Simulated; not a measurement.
The numbers below are computed, except where a source is named.
The bohrium ion Bh3+, 104 electrons, occupied as [Rn] 5f14 6d4. Code: a radial shooting solver on a logarithmic mesh with Libxc functionals. Model: scalar-relativistic Kohn-Sham, SCAN, spin-unpolarised, spherical densities, finite nucleus; meta-GGA in the generalised Kohn-Sham scheme; Fermi nuclear charge, rms radius 5.97 fm (estimated from 0.836 A^(1/3) + 0.57 fm).

Normalised radial functions P(r) = r R(r), r in bohr:

```
   r/bohr * 5d, o 5f (the largest magnitude, 1.47, reaches the edge; | marks zero, & curves that meet)
0.0007502                             &
 0.001212                             &
 0.001944                             &
 0.003141                             &
 0.005036                             &
 0.008138                             &
  0.01305                             o*
  0.02092                             o *
   0.0338                             o     *
  0.05419                             | o       *
  0.08758                             |    o    *
   0.1404                         *   |          o
   0.2269             *               |          o
   0.3638                        o    |    *
   0.5832        o                    |                          *
   0.9425           o                 |             *
    1.511                      o      | *
    2.442                            o*
    3.915                             &
    6.327                             &
    10.14                             &
```

5d: eigenvalue -237.17 eV, 2 radial nodes at r = 0.127, 0.336 bohr, <r> = 0.647 bohr, 90 % of the charge inside 0.935 bohr. 5f: eigenvalue -65.243 eV, 1 radial node at r = 0.326 bohr, <r> = 0.828 bohr, 90 % of the charge inside 1.27 bohr.

The calculation behind this needed 0.15 s of wall time on one thread (processor not recorded).
